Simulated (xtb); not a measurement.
xtb input:

```bash
xtb mol.xyz --gfn 2 --sp --chrg 0 --uhf 0
```
mol.xyz:
```
20

Ge    -0.35886685    -0.09731363    -0.31839064
C     -0.87076108    -1.11875160     1.28126638
C     -0.26393696     1.82161799     0.13088542
C     -1.69420801    -0.34970276    -1.74685329
C      1.39668773    -0.72106253    -0.96560861
H     -1.83625724    -0.78274439     1.66180548
H     -0.94208145    -2.18284799     1.05250426
H     -0.11665214    -0.97643315     2.05545382
H      0.12738410     2.39922293    -0.70791393
H     -1.25644660     2.20312309     0.37453299
H      0.37961677     1.97375016     0.99742597
H     -2.67634276    -0.00725077    -1.41814880
H     -1.77084159    -1.40386178    -2.01659982
H     -1.41490770     0.21332124    -2.63852280
H      1.30580389    -1.72258051    -1.38845288
H      2.11539519    -0.76821780    -0.14718299
H      1.78331987    -0.05867673    -1.74167038
O      2.41362960     0.53045437     2.20827499
H      2.51588642     1.21683285     2.87591768
H      2.55413520     0.97415710     1.36501220
```

Problem. Predict the final energy.

Solution. -21.65604 Eh (GFN2-xTB).
